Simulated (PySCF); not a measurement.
# Shieldings and the share of exact exchange

Molecule: `[SiH3][N]([SiH3])[GeH3]`, GeH9NSi2.

Numbering as in the mapped SMILES `[SiH3:1][N:2]([SiH3:3])[GeH3:4]`. Each H is labelled by its parent atom.

GIAO shieldings (ppm, equivalent atoms averaged) in PySCF 2.14.0 with density-fitted response routines on the PBE0-D3(BJ)/def2-SVP geometry, basis pcSseg-1, gas phase, non-relativistic:

| functional | exact exchange (%) | σ(Si1/Si3) | σ(N2) | σ(Ge4) |
| --- | --- | --- | --- | --- |
| BLYP | 0 | 368.7 | 256.8 | 1359.3 |
| BP86 | 0 | 373.3 | 262.9 | 1366.4 |
| PBE | 0 | 374.5 | 264.3 | 1373.0 |
| B3LYP | 20 | 381.2 | 266.5 | 1409.7 |
| PBE0 | 25 | 390.4 | 275.1 | 1436.2 |
| BHandHLYP | 50 | 400.6 | 277.9 | 1485.8 |
| HF | 100 | 435.9 | 292.7 | 1607.3 |

(1) Fit each shielding as a line in the percentage of exact exchange.

(2) What does the line predict for mPW1PW91 (25 %), and what does the run give?

## Answers

(1) σ(Si1/Si3) = 371.7 + 0.63 x (rms 2.6 ppm); σ(N2) = 262.1 + 0.32 x (rms 3.0 ppm); σ(Ge4) = 1366.8 + 2.41 x (rms 5.5 ppm). The functionals also differ in their semilocal parts, which the line can't hold; Hartree–Fock has no correlation at all.

(2) σ(Si1/Si3): 387.4 predicted, 389.1 computed; σ(N2): 270.1 predicted, 273.9 computed; σ(Ge4): 1427.0 predicted, 1430.0 computed ppm.

Timing: 8 timed runs behind this (inputs of 13 atoms) needed 8.2 to 27 s of wall time each (median 18 s), on one thread of Arm Neoverse N1 or Arm Neoverse V2. Of these: HF/pcSseg-1 NMR shielding, 8.2 s; PBE/pcSseg-1 NMR shielding, 18 s; BHandHLYP/pcSseg-1 NMR shielding, 26 s; mPW1PW91/pcSseg-1 NMR shielding, 27 s. Each time covers all that its run computed. The hosts were shared with other jobs.
